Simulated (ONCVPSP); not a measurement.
Am, ONCV: configuration errors across variants

* Element: Am (Z = 95)
* Generator: ONCVPSP 4.0.1
* Type: optimised norm-conserving Vanderbilt (ONCV)
* Functional: LDA (Perdew-Zunger)
* Relativity: scalar-relativistic
* Frozen core: [Xe] 4f14 5d10 5f6
* Valence charge: 11
* Reference configuration: 6s2 6p6 6d1 7s2
* Partial waves: 6s+7s: rc 2.10 bohr, ncon 4, nbas 7, qcut 5.1 1/bohr, 2 projectors; 6p: rc 1.85 bohr, ncon 3, nbas 7, qcut 4.8 1/bohr, 2 projectors, debl 1.1 Ha; 6d: rc 3.60 bohr, ncon 4, nbas 7, qcut 5.1 1/bohr, 2 projectors, debl 2.2 Ha
* Local potential: polynomial inside 1.50 bohr (lpopt 5, dvloc0 0 Ha)
* Core correction: Teter function, fcfact 4.75, rcfact 1.5

All-electron excitation energies from the reference (eV): (1) 6s2 6p6 6d1 7s1 7.274; (2) 6s2 6p6 6d1 7s0 20.227; (3) 6s2 6p6 6d1 7s0 7p2 7.411.

2 further variants failed, have other tests or too few solved ones, and are left out.

A true bound ghost makes a file unfit for plane-wave use even where its test errors are small: the radial tests pick states by their node count and pass the ghost by.

Errors AE − PS in meV (a dash: test not solved or not reliable):

```csv
change,(1),(2),(3),bound ghosts,GHOST(+) flags above zero
base,-4.7,-11,-7.2,none,"s, p"
s: qcut 3.1,-5.6,-17,-12,none,p
s: qcut 4.3,-5.1,-14,-9.3,none,"s, p"
s: qcut 4.7,-4.9,-12,-8.1,none,"s, p"
s: qcut 5.4,-4.6,-11,-6.7,none,"s, p"
s: qcut 5.9,-4.5,-9.4,-5.9,none,"s, p"
s: qcut 6.6,-4.4,-8.8,-5.5,s,p
```

(1) Give the same row for: s: qcut 3.7.

## Answers

(1) -5.4, -16, -11; bound ghosts: none; GHOST(+) flags above zero: s, p.

Timing: 8 timed runs behind this needed 6.1 to 6.4 s of wall time each (median 6.2 s), on one thread (processor not recorded).
